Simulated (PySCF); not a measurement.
Compounds:
1. SMILES [C@@H]1(OC)C=CC(=O)O1, C₅H₆O₃
2. `O=COC1=CCOC1`, C₅H₆O₃
3. SMILES C=C(OC)C(=O)C=O, C₅H₆O₃
4. SMILES N1=NC(Cl)=NC=C1, C₃H₂ClN₃
5. SMILES Clc1cnnnc1, C₃H₂ClN₃
6. `InChI=1S/C7H10OSi/c1-6(7(2)8)4-5-9-3/h1,9H2,2-3H3`

A single conformation, equivalent nuclei averaged, no solvent model, non-relativistic. σ from GIAO-PBE0/pcSseg-1; GFN2-xTB geometry; PySCF.

Referencing at the same level of theory: $^{1}$H (31.72 ppm) and $^{13}$C (186.93 ppm) vs TMS. Shifts are as computed. Against solution values, carbons near 30 ppm lie about +3 ppm off and those near 130 ppm about +5 ppm; carbons on Cl a further +6 ppm. Of 1211 compounds with measured shifts, 218 miss one by over three times the rms of a fit or turn the order of signals round; such compounds aren't used in these exercises. Carbons bonded to Cl come out too deshielded.

**Question.** Which show a $^{13}$C signal below 10 ppm?

**Answer.** 6 (-4.9: methyl carbon bonded to Si).

**Question.** Which show a $^{1}$H signal above 9 ppm from a carbon-bound hydrogen?

**Answer.** 3 (10.20: hydrogen on an aldehyde carbonyl carbon); 4 (9.51: hydrogen on an aromatic CH next to a ring nitrogen); 5 (9.26: hydrogen on an aromatic CH next to a ring nitrogen).

**Question.** Which show a $^{1}$H signal below 0.7 ppm from a carbon-bound hydrogen?

**Answer.** 6 (0.37: hydrogen on a methyl carbon bonded to Si).

**Question.** Which give exactly 7 $^{13}$C signals?

**Answer.** 6 (δ 197.8, 146.0, 133.9, 113.5, 103.5, 32.9, -4.9).

Cost: 6 timed runs behind this (PBE0/pcSseg-1 NMR shielding; inputs of 9 to 19 atoms) needed 9.2 to 43 s of wall time each (median 19 s), on one thread of various Arm Neoverse processors (where recorded). Some hosts were shared, so the times are rough.
